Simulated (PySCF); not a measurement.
phenol (C6H6O), singlet, geometry from GFN2-xTB.

Here is a job for PySCF.
```python
from pyscf import gto, scf, dft

mol = gto.M(
    atom='''
O     2.25929320   -0.29892068   -0.28712446
C     0.92244864   -0.11050524   -0.11205138
C     0.05727731   -1.12549274   -0.50891663
C    -1.30520280   -0.96955503   -0.34668122
C    -1.81889765    0.19127970    0.20900119
C    -0.95832694    1.20012836    0.60342332
C     0.40838273    1.05388413    0.44525121
H     2.74204289    0.47491188    0.02742443
H     0.47387468   -2.02215763   -0.93948404
H    -1.97160197   -1.76074735   -0.65658382
H    -2.88462060    0.30834032    0.33369615
H    -1.34920352    2.10862118    1.03755651
H     1.08107514    1.84396194    0.75422755
''',
    basis='sto-3g',
    verbose=4,
)

mf = dft.RKS(mol)
mf.xc = 'wb97x'
mf.kernel()
```

Task: What does this run give for the dipole moment, total energy, HOMO-LUMO gap, Mulliken (on the basis functions themselves) charges in atom order?

Result: 
| Item | Result |
|---|---|
| dipole moment | 1.31 D |
| total energy | -303.5380 Eh |
| HOMO-LUMO gap | 11.48 eV |
| Mulliken (on the basis functions themselves) charges in atom order | O1 -0.25, C2 0.10, C3 -0.10, C4 -0.08, C5 -0.10, C6 -0.08, C7 -0.12, H8 0.23, H9 0.09, H10 0.08, H11 0.08, H12 0.08, H13 0.07 |
